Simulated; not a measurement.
[Cr(NCO)4]2- (CrC₄N₄O₄²⁻), relaxed as a quintet with UKS PBE-D4/def2-SVP, starting from the GFN2-xTB (ALPB water) geometry. Force threshold 0.03 eV/Å.

A multiply charged anion in the gas phase is held together partly by the finite basis. The highest occupied level of the charge -2 quintet lies above zero (up to 3.22 eV). The electron is either unbound and held by the finite basis, or the level is raised by self-interaction error.

Start:

| atom | x (Å) | y (Å) | z (Å) |
| --- | --- | --- | --- |
| Cr1 | 0.0146 | 0.0034 | 0.0177 |
| N2 | 0.7851 | -0.2085 | 1.8171 |
| C3 | 1.2198 | -0.3371 | 2.8962 |
| O4 | 1.6694 | -0.4666 | 3.9991 |
| N5 | -1.7673 | 0.2776 | 0.8122 |
| C6 | -2.8381 | 0.4302 | 1.2594 |
| O7 | -3.9320 | 0.5889 | 1.7218 |
| N8 | -0.7597 | 0.2092 | -1.7832 |
| C9 | -1.2173 | 0.3209 | -2.8547 |
| O10 | -1.6873 | 0.4334 | -3.9512 |
| N11 | 1.7920 | -0.2666 | -0.7863 |
| C12 | 2.8282 | -0.4152 | -1.3101 |
| O13 | 3.8926 | -0.5696 | -1.8380 |

**Question.** Estimate the energy that the relaxation releases and the steps that it takes.

**Answer.** 0.33 eV, in 4 steps; 17 s on 4 threads of AMD EPYC 7R43 on a shared host. No frequencies were taken in this run, so the end may be a saddle point.

**Question.** Does the start keep its bonding and symmetry?

**Answer.** By distances, no bond broke or formed. The bond that changes most is Cr1–N2, from 1.97 to 2.01 Å (atoms count from 1). Point group Cs at the start, Cs at the end, both within 0.05 Å.

**Question.** Predict the relaxed structure.

**Answer.** 
```xyz
13

Cr    0.010    0.002    0.012
N     0.798   -0.212    1.846
C     1.250   -0.343    2.951
O     1.712   -0.475    4.073
N    -1.804    0.281    0.824
C    -2.900    0.439    1.289
O    -4.011    0.601    1.765
N    -0.779    0.212   -1.821
C    -1.249    0.329   -2.920
O    -1.728    0.448   -4.036
N     1.825   -0.272   -0.802
C     2.893   -0.426   -1.328
O     3.982   -0.584   -1.855
```
Bond lengths: 4 × Cr–N 2.01 Å; 4 × C–N 1.20 Å; 4 × C–O 1.22 Å.
